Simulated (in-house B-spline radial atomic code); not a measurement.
Orbital energies and mean radii along the 7-electron series, configuration 1s2 2s2 2p1/2(2) 2p3/2(1). The effective charge is n√(-2ε), a non-relativistic measure. Computed with a radial B-spline atomic code at the basis-set limit: Dirac-Hartree-Fock, jj configuration that fills j = l - 1/2 first, finite nuclei.

```json
{"ion": "Pb75+", "Z": "82", "energy of 2s1/2 (Eh)": "-863.58", "mean radius of 2s1/2 (bohr)": "0.065111", "energy of 1s1/2 (Eh)": "-3566.85", "mean radius of 1s1/2 (bohr)": "0.016014", "energy of 2p3/2 (Eh)": "-763.64", "mean radius of 2p3/2 (bohr)": "0.061465", "energy of 2p1/2 (Eh)": "-849.39", "mean radius of 2p1/2 (bohr)": "0.05319", "effective charge of 2s1/2": "83.118"}
{"ion": "Bi76+", "Z": "83", "energy of 2s1/2 (Eh)": "-889.15", "mean radius of 2s1/2 (bohr)": "0.064028", "energy of 1s1/2 (Eh)": "-3667.03", "mean radius of 1s1/2 (bohr)": "0.015755", "energy of 2p3/2 (Eh)": "-783.84", "mean radius of 2p3/2 (bohr)": "0.060644", "energy of 2p1/2 (Eh)": "-874.66", "mean radius of 2p1/2 (bohr)": "0.052247", "effective charge of 2s1/2": "84.34"}
{"ion": "Po77+", "Z": "84", "energy of 2s1/2 (Eh)": "-915.25", "mean radius of 2s1/2 (bohr)": "0.062967", "energy of 1s1/2 (Eh)": "-3769.1", "mean radius of 1s1/2 (bohr)": "0.0155", "energy of 2p3/2 (Eh)": "-804.32", "mean radius of 2p3/2 (bohr)": "0.059843", "energy of 2p1/2 (Eh)": "-900.45", "mean radius of 2p1/2 (bohr)": "0.051322", "effective charge of 2s1/2": "85.569"}
{"ion": "At78+", "Z": "85", "energy of 2s1/2 (Eh)": "-941.9", "mean radius of 2s1/2 (bohr)": "0.061926", "energy of 1s1/2 (Eh)": "-3873.18", "mean radius of 1s1/2 (bohr)": "0.015251", "energy of 2p3/2 (Eh)": "-825.08", "mean radius of 2p3/2 (bohr)": "0.059061", "energy of 2p1/2 (Eh)": "-926.79", "mean radius of 2p1/2 (bohr)": "0.050415", "effective charge of 2s1/2": "86.806"}
{"ion": "Rn79+", "Z": "86", "energy of 2s1/2 (Eh)": "-969.09", "mean radius of 2s1/2 (bohr)": "0.060908", "energy of 1s1/2 (Eh)": "-3979.08", "mean radius of 1s1/2 (bohr)": "0.015007", "energy of 2p3/2 (Eh)": "-846.12", "mean radius of 2p3/2 (bohr)": "0.058297", "energy of 2p1/2 (Eh)": "-953.68", "mean radius of 2p1/2 (bohr)": "0.049525", "effective charge of 2s1/2": "88.05"}
{"ion": "Fr80+", "Z": "87", "energy of 2s1/2 (Eh)": "-996.88", "mean radius of 2s1/2 (bohr)": "0.059908", "energy of 1s1/2 (Eh)": "-4087.14", "mean radius of 1s1/2 (bohr)": "0.014766", "energy of 2p3/2 (Eh)": "-867.44", "mean radius of 2p3/2 (bohr)": "0.05755", "energy of 2p1/2 (Eh)": "-981.15", "mean radius of 2p1/2 (bohr)": "0.048652", "effective charge of 2s1/2": "89.303"}
```

(1) How does the screening of 2s1/2 change?

## Answers

(1) Z less the effective charge goes from -1.12 at Z = 82 to -2.30 at Z = 87; as the effective charge is taken from the energy by the non-relativistic formula, relativistic binding enters this too.

Time and hardware: 6 timed runs behind this took 0.12 to 0.38 s of wall time each (median 0.18 s), on one thread (processor not recorded).
